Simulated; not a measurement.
Reactions of `CC#Cc1ccccc1`.

Gas-phase electronic energies from the program, PBE0-D4/def2-TZVP geometries. CCSD(T)/CBS adds triple-zeta CCSD(T) − MP2 to the extrapolated MP2 energy (def2 sets, frozen cores). This one scheme is used for every species, atoms too. For atomizations the MP2-based limit and the directly extrapolated one differ by several kJ/mol either way, and by 10 to 25 for some Ge, Se and Sn compounds, so smaller differences from it don't rank the levels. Open shells (•) are unrestricted, without spin–orbit coupling. Spin–orbit coupling would lower the free atoms: a little for C. Each species was taken in one conformer, which may not be the lowest.

(1) Order these by ΔE at CCSD(T)/CBS, lowest first. (Best estimate.)
A. `CC#Cc1ccccc1` → `C#Cc1ccccc1` + `[CH2]` (triplet)
B. `CC#Cc1ccccc1` + `O=CO` → `COC=O` + `C#Cc1ccccc1`
C. `CC#Cc1ccccc1` + `NCS[SiH3]` → `CNCS[SiH3]` + `C#Cc1ccccc1`
D. `CC#Cc1ccccc1` + H₂ → `C#Cc1ccccc1` + CH₄
E. `CC#Cc1ccccc1` + `CCS` → `CCSc1ccccc1` + `C#CC`
F. `CC#Cc1ccccc1` → `C1=Cc2ccccc2C1`
G. `CC#Cc1ccccc1` + H₂ → `C#CC` + `c1ccccc1`
H. `CC#Cc1ccccc1` → 9 C• + 8 H•

Largest T1 diagnostic: 0.016, for `O=CO`.

Results:

(1) F (-28.7 kcal/mol), D (-11.2 kcal/mol), G (-6.3 kcal/mol), E (+6.0 kcal/mol), C (+8.7 kcal/mol), B (+14.9 kcal/mol), A (+109.1 kcal/mol), H (+1950.6 kcal/mol).

Wall-clock times of runs on species here: PBE0-D4/def2-TZVP vibrational analysis (9 runs), 0.15 s to 3.1 min each. They ran on 2 to 4 threads of various AMD EPYC, Arm Neoverse and Intel Xeon processors (where recorded), plus one NVIDIA H100 GPU for one of the runs. Some shared hosts and GPUs; development build.
